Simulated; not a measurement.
Bh3+, configuration [Rn] 5f14 6d4.

Calculated with a radial shooting solver on a logarithmic mesh with Libxc functionals: scalar-relativistic Kohn-Sham, SCAN, spin-unpolarised, spherical densities, finite nucleus; meta-GGA in the generalised Kohn-Sham scheme; Fermi nuclear charge, rms radius 5.97 fm (estimated from 0.836 A^(1/3) + 0.57 fm).

Energy parts (hartree):
total: -41483.9608
kinetic: 52913.8667
electron-nucleus: -108664.9865
Hartree: 14892.6531
exchange-correlation: -625.4941

Orbitals (lengths in bohr, moments of r in powers of bohr; <r^-3> diverges for s and p1/2; r(max) is where P^2 peaks; r(90%) holds 90 % of the orbital's charge):
orbital  occ.  eigenvalue (hartree)  r(90%)    r(max)  <r^-3>      <r>
1s          2             -6249.556  0.0202  0.005937       -  0.01069
2s          2             -1246.638  0.0707   0.03745       -  0.04481
2p          6             -966.2040  0.0725   0.03388   93320  0.04411
3s          2             -331.0311   0.172    0.1076       -   0.1164
3p          6             -255.4640   0.187    0.1146   24100   0.1246
3d         10             -204.8402   0.177   0.09472    2255   0.1146
4s          2             -92.98006   0.355    0.2386       -   0.2489
4p          6             -68.43111   0.397    0.2629    6848   0.2754
4d         10             -49.05383   0.419    0.2655   601.3   0.2846
4f         14             -30.42445   0.415    0.2253   140.2   0.2721
5s          2             -23.62298   0.699    0.4793       -   0.4975
5p          6             -15.61572   0.805    0.5436    1862   0.5691
5d         10              -8.71598   0.935    0.5996   142.4   0.6474
6s          2              -4.60883    1.49    0.9786       -    1.057
6p          6              -2.65650    1.90     1.189   312.5    1.328
5f         14              -2.39763    1.27    0.6840   21.69   0.8276
6d          4              -1.14295    2.79     1.599   13.52    1.885

The highest occupied level is 6d at -31.101 eV. Summed over all electrons, <r^2> = 52.39 bohr^2, which gives a Langevin (diamagnetic) susceptibility term of -41.5 x 10^-6 cm^3/mol.

Empty levels of this run are not shown, since the potential may be unsettled where no density lies.

Time and hardware: the calculation behind this took 0.17 s of wall time on one thread (processor not recorded).
